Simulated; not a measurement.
Species: Fm86+. Configuration: [Ne] 3s2 3p2 (the NIST ground configuration).

Method: Dirac Kohn-Sham, LB94 model potential, spin-unpolarised, spherical densities, finite nucleus; open shells fill j = l - 1/2 first; Fermi nuclear charge, rms radius 5.89 fm (estimated from 0.836 A^(1/3) + 0.57 fm); computed with a radial shooting solver on a logarithmic mesh with Libxc functionals.

Energy parts (hartree):
kinetic: 33861.0930
electron-nucleus: -59657.2368
Hartree: 1714.0908
(The LB94 potential has no energy functional, so no total or exchange-correlation energy is given.)

Orbitals (lengths in bohr, moments of r in powers of bohr):
orbital  occ.  eigenvalue (hartree)       <r^4>      <r^2>  small-component weight
1s1/2       2             -5563.125   1.232e-07  0.0002044                1.55e-01
2s1/2       2             -1323.257  0.00001524   0.002909                3.79e-02
2p1/2       2             -1296.248   8.363e-06   0.001951                3.81e-02
2p3/2       4             -1075.392  0.00001809   0.003050                3.12e-02
3s1/2       2             -533.1757   0.0004309    0.01698                1.49e-02
3p1/2       2             -523.3813   0.0003445    0.01482                1.49e-02
3p3/2       0             -462.6681   0.0005703    0.01935                1.30e-02

The highest occupied level is 3p1/2 at -14241.9 eV. The electron density at the nucleus is 1.213e+07 e/bohr^3.

Run time: the calculation behind this needed 0.08 s (wall time) on one thread (processor not recorded).
